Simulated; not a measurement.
A made-up structure of C₂H₃FSi, singlet:

```csv
atom,x (Å),y (Å),z (Å)
C1,-0.8628,1.0068,-0.2556
Si2,-0.0710,-0.1451,-0.5755
C3,0.8600,-0.8959,0.3248
F4,0.4864,-2.1180,0.5429
H5,-1.2363,1.3617,-1.1202
H6,-1.1018,1.3417,0.8273
H7,1.9256,-0.5511,0.2561
```

It is relaxed with PBE-D4/def2-SVP and then PBE0-D4/def2-TZVP. Atoms count as bonded within 1.22 times the sum of their covalent radii (H–H: 0.88 Å). The end point is not checked to be a true minimum.

Question: Does its bonding change? (A judgement: the text doesn't fix the answer.)

Answer: By the calculation: No: no bond forms or breaks.

Where it ends: The first stage lowers the energy by 5.12 eV in 14 steps. It ends as C₂H₃FSi (C=[Si]=CF):
```xyz
7
angstrom
C -1.0644 1.2428 -0.3195
Si -0.0729 -0.1210 -0.5361
C 1.0476 -1.1240 0.3803
F 0.8435 -2.4214 0.6188
H -1.5378 1.7276 -1.1630
H -1.3306 1.5926 0.6708
H 2.1146 -0.8966 0.3487
```

For scale, one of the runs: PBE0-D4/def2-TZVP relaxation, 148 basis functions, launched by `dft run in.yaml --threads 2 --pin off --events-out ev --progress --plain --max-ram 4352MiB`. Hardware: 2 CPU threads of an Arm Neoverse V2, shared host. Wall time about 40 s.
